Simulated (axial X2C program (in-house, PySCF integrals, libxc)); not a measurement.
## IMtI: the levels of the configuration d7 s0 p(π)0

Calculated with an in-house all-electron X2C program for linear molecules (integrals from PySCF): two-component X2C with atomic mean-field Coulomb and Gaunt terms, basis I dyall-v3z, Mt dyall-v3z (cores contracted in-house). Orbitals come from Hartree–Fock averaged over the configuration Mt d7 s0 p(π)0; CI then distributes these electrons over the d, s, p(π) shells of Mt.

I–Mt–I held linear, both bonds 2.636 Å (near the minimum of the configuration average).

Lowest levels of this model:

```tsv
Ω	energy (cm⁻¹)	g∥	configuration
5/2	0	6.32	100% d7
7/2	1339	9.46	100% d7
3/2	2091	3.54	100% d7
1/2	3146	0.98	100% d7
3/2	3687	3.54	100% d7
9/2	5168	11.28	100% d7
1/2	10596	1.56	100% d7
1/2	11912	0.25	100% d7
5/2	13477	7.26	100% d7
5/2	13631	5.91	100% d7
3/2	13967	3.90	100% d7
3/2	15183	2.60	100% d7
7/2	15428	8.14	100% d7
1/2	15753	1.24	100% d7
9/2	16777	10.31	100% d7
5/2	19934	6.57	100% d7
11/2	21771	12.01	100% d7
7/2	22195	7.81	100% d7
```

g∥ is the magnitude of 2⟨Lz + ge Sz⟩ for the +Ω component.

Q: From Ω and g∥ of the lowest level, whose 2⟨Lz + ge Sz⟩ is positive, find ⟨Sz⟩ and ⟨Lz⟩ (ge = 2.0023).

A: Ω = ⟨Lz⟩ + ⟨Sz⟩ = 5/2 and ⟨Lz⟩ + ge⟨Sz⟩ = 3.160, so ⟨Sz⟩ = 0.66 and ⟨Lz⟩ = 1.84.

Occupations of the active spinors in the lowest level by ω, shell by shell in order of energy: -5/2: 0.03; -3/2: 0.97 0.18 0.00; -1/2: 0.99 0.82 0.00 0.00; 1/2: 0.99 0.81 0.00 0.00; 3/2: 0.97 0.23 0.00; 5/2: 1.00. The leading determinant has weight 0.76 among 1119.

This point took 11 s on 1 thread of AMD EPYC 7B13 (Zen 3), on a shared host.

There is no dynamic correlation: spin–orbit spacings and, for f shells, spacings inside one term are the most reliable numbers, splittings between terms come out too wide, and energies between configurations are not reliable, so the lowest level need not be the ground state of the molecule. For d shells the ligand-field splittings (σ, π, δ) and their order can be off by a thousand cm⁻¹ or more. At most 4 roots were kept for each Ω > 0 (twice that for Ω = 0) within 3.2 eV of the lowest, so higher up levels can be missing between those listed; levels with Ω > 0 are doubly degenerate and listed once, Ω = 0 levels singly. Some active spinors are only partly of the character that their shell is named for, so the shell names and counts are nominal. States that fill the shells left empty in the average are placed too high. The molecule was held linear; bending was not examined.
